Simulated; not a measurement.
A set of 12 reactions (group exchange), with CCSD(T)/CBS values in kJ/mol:

| reaction | ΔE |
| --- | --- |
| `C[Te]B(O)O` + `CCCl` → `OB(O)Cl` + `CC[Te]C` | -67.8 |
| `[AlH2][BH]C[SeH]` + `N[SiH3]` → `N[SiH2][SeH]` + `C[BH][AlH2]` | -93.8 |
| `O[B](Cl)[GaH2]` + `C=O` → `O=[CH][GaH2]` + `OBCl` | 10.1 |
| `O[SiH2]C(O)[SiH3]` + `C[SiH2]F` → `F[SiH2]C[SiH3]` + `OC[SiH2]O` | -6.2 |
| `FB1CN1` + SiH₄ → `[SiH3]B1CN1` + H–F | 105.6 |
| `C[SiH](Cl)Cl` + `CC(C)[NH][AlH2]` → `C[SiH](Cl)[NH][AlH2]` + `CC(C)Cl` | 11.4 |
| `CSB[TeH]` + `CC` → `CC[TeH]` + `BSC` | 94.2 |
| `B[Se]CC` + `C[SiH3]` → `CC[Se][SiH2]C` + BH₃ | 42.6 |
| `O[Si]([SiH3])(Cl)Br` + SiH₄ → `O[Si]([SiH3])([SiH3])Cl` + HBr | 109.5 |
| `C[SiH2][SiH](C)F` + `NCSS` → `C[SiH](F)[SiH2]S` + `CSCN` | -34.1 |
| `[CH3][Zn][CH2]F` + `B[SiH2][SiH3]` → `B[SiH2][SiH2]CF` + `[CH3][ZnH]` | -20.5 |
| `[NH2][AlH][CH2][GeH3]` + `CNCC=S` → `S=C[CH2][GeH3]` + `CN[CH2][AlH][NH2]` | 25.8 |

Calculated with an electronic-structure code (gas phase, PBE0-D4/def2-TZVP geometries, no zero-point term in ΔE). CCSD(T)/CBS is the MP2 limit (def2-TZVPP, def2-QZVPP) plus CCSD(T) − MP2 in def2-TZVPP, frozen cores. This one scheme is used for every species. DFT in def2-TZVPP. B3LYP here is the variant with VWN-RPA as its local correlation; programs differ in this. Elements past krypton have def2 core potentials. For Br, Ga, Ge, Se, Te outer-core shells are correlated without core-valence functions, which leaves a few kJ/mol of doubt a bond. Scalar relativity is left out up to krypton. One conformer a species, not always the lowest. Close contacts that the SMILES don't draw, and that count in the energies: Se···Al 2.75 Å in `[AlH2][BH]C[SeH]`; F···B 1.84 Å in `B[SiH2][SiH2]CF`.

Give the mean, mean absolute and largest difference (level minus CCSD(T)/CBS, kJ/mol) for: PBE-D4, PBE0-D4, ωB97X-V, B2PLYP, PBE0, B3LYP, MP2/def2-TZVPP, SCS-MP2/def2-TZVPP, CCSD/def2-TZVPP, HF/def2-QZVPP, SCS-MP2/def2-QZVPP, HF/CBS(def2), MP2/CBS(def2), CCSD/CBS(def2). (Estimate.)

The program gave:
| level | mean | mean absolute | largest |
| --- | --- | --- | --- |
| PBE-D4 | 0.3 | 6.7 | -15.9 |
| PBE0-D4 | 0.1 | 4.0 | -10.1 |
| ωB97X-V | 0.2 | 2.5 | 9.4 |
| B2PLYP | 1.4 | 3.8 | 14.6 |
| PBE0 | 1.0 | 4.3 | -9.1 |
| B3LYP | 1.8 | 6.4 | 18.2 |
| MP2/def2-TZVPP | 0.7 | 2.8 | 8.0 |
| SCS-MP2/def2-TZVPP | 1.1 | 2.9 | 10.3 |
| CCSD/def2-TZVPP | 0.7 | 2.2 | 8.5 |
| HF/def2-QZVPP | 2.2 | 11.2 | 35.7 |
| SCS-MP2/def2-QZVPP | 0.6 | 3.0 | 8.3 |
| HF/CBS(def2) | 2.2 | 11.3 | 35.8 |
| MP2/CBS(def2) | 0.2 | 2.6 | 11.7 |
| CCSD/CBS(def2) | 0.1 | 1.9 | 5.3 |

The largest T1 diagnostic in the set is 0.017, for `O=[CH][GaH2]` (customary mark 0.02).

CCSD(T)/CBS is a level of theory with its own doubt, and the functionals carry their triple-zeta basis error, so these figures describe this set and don't rank the functionals.

Wall times of runs on species here (2 to 15 atoms): PBE-D4/def2-TZVPP single point (47 runs), 0.2 to 11 s each on 2 to 4 threads, plus one NVIDIA H100 GPU for one of the runs; PBE0-D4/def2-TZVPP single point (47 runs), 0.15 to 20 s each on 2 to 4 threads, plus one NVIDIA H100 GPU for one of the runs; CCSD(T)/def2-QZVPP single point (8 runs), 0.75 s to 4.8 min each on 2 to 4 threads; MP2/def2-QZVPP single point (36 runs), 6 to 58 s each on 2 to 4 threads, plus one NVIDIA H100 GPU for 2 of the runs; PBE0-D4/def2-TZVP vibrational analysis (35 runs), 1.2 s to 4.7 min each on 2 to 4 threads, plus one NVIDIA H100 GPU for one of the runs; CCSD(T)/def2-TZVPP single point (45 runs), 0.25 s to 17 min each on 2 to 4 threads, plus one NVIDIA H100 GPU for 3 of the runs. They ran on various AMD EPYC, Arm Neoverse and Intel Xeon processors (where recorded). Some hosts and some GPUs were shared with other jobs. The program was a development build.
